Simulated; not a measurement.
Reactions of CH7BClNSi (`N[SiH2]CBCl`).

Calculated with an electronic-structure code (gas phase, PBE0-D4/def2-TZVP geometries, no zero-point term in ΔE). CCSD(T)/CBS adds triple-zeta CCSD(T) − MP2 to the extrapolated MP2 energy (def2 sets, frozen cores). This one scheme is used for every species. DFT in def2-TZVPP. For Ge outer-core shells are correlated without core-valence functions, which leaves a few kJ/mol of doubt a bond. Scalar relativity is left out up to krypton. One conformer a species, not always the lowest. Close contacts that the SMILES don't draw, and that count in the energies: O···B 1.66 Å in `BC(O)O`; O···B 1.70 Å in `BC(O)OBCl`.

```tsv
reaction	CCSD(T)/CBS(def2) (kJ/mol)
`N[SiH2]CBCl` + `BC(O)O` → `BC(O)OBCl` + `C[SiH2]N`	-100
`N[SiH2]CBCl` + `[NH2][GeH2][OH]` → `N[SiH2][O][GeH2][NH2]` + `CBCl`	-118
`N[SiH2]CBCl` + `BO` → `BO[SiH2]N` + `CBCl`	?
`N[SiH2]CBCl` + H₂S → `SBCl` + `C[SiH2]N`	-56
`N[SiH2]CBCl` + `O[SiH2][SiH3]` → `N[SiH2]O[SiH2][SiH3]` + `CBCl`	-116
`N[SiH2]CBCl` + H–F → `FCBCl` + `N[SiH3]`	?
`N[SiH2]CBCl` + `N[SiH](O)O` → `N[SiH2]O[SiH](N)O` + `CBCl`	-114
`N[SiH2]CBCl` + HCl → `N[SiH2]CCl` + `BCl`	99
`N[SiH2]CBCl` + H₂ → `BCl` + `C[SiH2]N`	10
`N[SiH2]CBCl` + `[SiH3]S` → `N[SiH2]CS[SiH3]` + `BCl`	?
```

**Question.** Fill in the missing values. (Estimate.)

**Answer.** The program gave: `N[SiH2]CBCl` + `BO` → `BO[SiH2]N` + `CBCl`: -89.0 kJ/mol; `N[SiH2]CBCl` + H–F → `FCBCl` + `N[SiH3]`: +131.5 kJ/mol; `N[SiH2]CBCl` + `[SiH3]S` → `N[SiH2]CS[SiH3]` + `BCl`: +81.7 kJ/mol.

Largest T1 diagnostic: 0.014, for `BO`.

Wall times of runs on species here (2 to 14 atoms): PBE0-D4/def2-TZVPP single point (24 runs), 0.05 to 2.8 s each on 2 to 4 threads, plus one NVIDIA H100 GPU for 4 of the runs; PBE0-D4/def2-TZVP vibrational analysis (19 runs), 0.15 s to 1.9 min each on 2 to 4 threads. They ran on various AMD EPYC, Arm Neoverse and Intel Xeon processors (where recorded). Some hosts and some GPUs were shared, so the times are rough. The program was a development build.
